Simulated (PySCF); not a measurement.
Job file and geometry (Å, from GFN2-xTB) of an NMR shielding run on `O=Cc1ccc(Br)cn1`, C6H4BrNO, PySCF 2.14.0, density-fitted response routines, GIAO PBE0/pcSseg-1 NMR shielding, non-relativistic, gas phase; density fitting, a coarse starting grid and PySCF grid level 2 are the driver's defaults:

```
$ OMP_NUM_THREADS=1 python probes_run.py task.json out

{"job": {"kind": "nmr", "xc": "PBE0", "basis": "pcSseg-1"}, "charge": 0, "multiplicity": 1}
O      3.186272     0.451505    -0.253546
C      2.358553    -0.409988    -0.388022
C      0.909520    -0.221703    -0.166312
C      0.394513     1.014523     0.226748
C     -0.970004     1.135235     0.418199
C     -1.755879     0.011222     0.206509
Br    -3.633457     0.090484     0.446020
C     -1.155538    -1.184515    -0.185153
N      0.139439    -1.290374    -0.364730
H      2.615863    -1.438377    -0.695205
H      1.065309     1.846643     0.373056
H     -1.414636     2.071205     0.721503
H     -1.744342    -2.075374    -0.356794
```

Question: Write the output of this run.

Answer: 
```
coarse grid: 58600 points
cycle   1  E = -2934.0040344270  dE =  5.728e-01  |g| = 1.026e+00  |ddm| = 3.919e+00
cycle   2  E = -2933.5902930408  dE =  4.137e-01  |g| = 1.660e+00  |ddm| = 3.180e+00
cycle   3  E = -2934.1140332849  dE = -5.237e-01  |g| = 3.486e-01  |ddm| = 2.720e+00
cycle   4  E = -2934.1339571304  dE = -1.992e-02  |g| = 1.014e-01  |ddm| = 3.782e-01
cycle   5  E = -2934.1351942214  dE = -1.237e-03  |g| = 5.390e-02  |ddm| = 1.495e-01
cycle   6  E = -2934.1358583111  dE = -6.641e-04  |g| = 1.310e-02  |ddm| = 6.207e-02
cycle   7  E = -2934.1358927949  dE = -3.448e-05  |g| = 3.786e-03  |ddm| = 1.635e-02
cycle   8  E = -2934.1358963370  dE = -3.542e-06  |g| = 1.155e-03  |ddm| = 5.127e-03
final grid: 124016 points
cycle   9  E = -2934.1359102685  dE =  5.851e-07  |g| = 2.108e-03  |ddm| = 3.704e-03
cycle  10  E = -2934.1359077407  dE =  2.528e-06  |g| = 4.122e-03  |ddm| = 5.345e-03
cycle  11  E = -2934.1359111489  dE = -3.408e-06  |g| = 3.603e-04  |ddm| = 3.756e-03
cycle  12  E = -2934.1359111723  dE = -2.343e-08  |g| = 5.013e-05  |ddm| = 3.520e-04
cycle  13  E = -2934.1359111729  dE = -5.120e-10  |g| = 8.399e-06  |ddm| = 5.582e-05
converged SCF energy = -2934.1359111729

GIAO shielding tensors (ppm)
atom      isotropic    diamagn.    paramagn.     s11        s22        s33       span
  0 O     -348.264     399.006    -747.270   -986.383   -440.843    382.435   1368.818
  1 C      -12.716     242.991    -255.707   -100.358    -16.994     79.204    179.563
  2 C       31.519     258.142    -226.623    -65.514     14.034    146.036    211.550
  3 C       57.798     255.854    -198.056    -47.691     38.378    182.705    230.396
  4 C       40.496     248.790    -208.294    -64.806     27.430    158.864    223.670
  5 C       37.908     259.072    -221.165    -56.370     45.625    124.467    180.837
  6 Br    2011.251    3120.762   -1109.511   1557.144   1636.180   2840.428   1283.284
  7 C       29.733     246.104    -216.371    -68.212     29.533    127.879    196.091
  8 N     -100.226     331.300    -431.526   -419.878   -158.025    277.225    697.103
  9 H       21.433      26.323      -4.890     19.357     21.530     23.412      4.055
 10 H       23.446      32.084      -8.638     19.545     23.246     27.547      8.002
 11 H       23.454      30.454      -6.999     18.733     22.002     29.628     10.894
 12 H       22.626      29.256      -6.629     17.373     21.111     29.395     12.022
```

Relativistic effects, spin–orbit coupling among them, are left out; they matter for Br and for the light atoms bonded to it.

Size and cost of the density-fitted run: 197 basis functions, 32 s wall time on 1 thread of an Intel Xeon Platinum 8488C, shared host; peak memory 0.92 GiB.
